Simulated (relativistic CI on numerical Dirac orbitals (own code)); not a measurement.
**Radial parameters of Pa49+**

These numbers are calculated, not measured: Dirac-Coulomb-Breit CI, orbitals from a KLI potential per configuration, model QED (radiative potential, 1s self-energy scaled to tabulated hydrogen-like ionisation energies), unscaled Slater integrals (own radial code, finite nucleus).

Slater integrals F^k, G^k are unscaled and averaged over j, outside the closed core [Ar] 3d10; ζ comes from projecting the Hamiltonian with its Breit term on Σ l·s of the shell.

- 4s2 4p6 4d6: F^2(4d,4d) = 315310, F^4(4d,4d) = 214790, ζ(4d) = 172870 cm⁻¹; <r>(4d) = 0.3164, <r^2>(4d) = 0.1146 (bohr units).
- 4s2 4p6 4d5 4f: F^2(4d,4d) = 315140, F^4(4d,4d) = 214670, ζ(4d) = 172700, F^2(4d,4f) = 318660, F^4(4d,4f) = 206640, G^1(4d,4f) = 312720, G^3(4d,4f) = 220070, G^5(4d,4f) = 163070, ζ(4f) = 35511 cm⁻¹; <r>(4d) = 0.3166, <r^2>(4d) = 0.1148, <r>(4f) = 0.2916, <r^2>(4f) = 0.09605 (bohr units).
- 4s2 4p5 4d7: ζ(4p) = 1.443e+06, F^2(4d,4d) = 315240, F^4(4d,4d) = 214740, F^2(4p,4d) = 315300, G^1(4p,4d) = 388550, G^3(4p,4d) = 249180, ζ(4d) = 172380 cm⁻¹; <r>(4p) = 0.3157, <r^2>(4p) = 0.1132, <r>(4d) = 0.3165, <r^2>(4d) = 0.1147 (bohr units).

Q: Give the Racah parameters of the d shell in 4s2 4p6 4d6.

A: B = F²/49 − 5F⁴/441 = 4000 cm⁻¹ and C = 35F⁴/441 = 17047 cm⁻¹.

Averages of the first 10 configurations, taken without configuration mixing, which lowers the lowest level and can move excited configurations by several eV; other configurations of the list can lie among them:

```tsv
Configuration	Parity	States	Average energy above the lowest level (eV)
4s2 4p6 4d6	even	210	91.6
4s2 4p6 4d5 4f	odd	3528	400.7
4s2 4p5 4d7	odd	720	459.5
4s2 4p4 4d8	even	675	831.6
4s 4p6 4d7	even	240	802.4
4s 4p6 4d6 4f	odd	5880	1108.5
4p6 4d8	even	45	1519.2
4s 4p5 4d8	odd	540	1168.2
4s2 4p6 4d5 5s	even	504	919.6
4s2 4p6 4d5 5d	even	2520	1231.9
```

Cost: the calculation behind this took 1.4 s of wall time on one thread (processor not recorded).
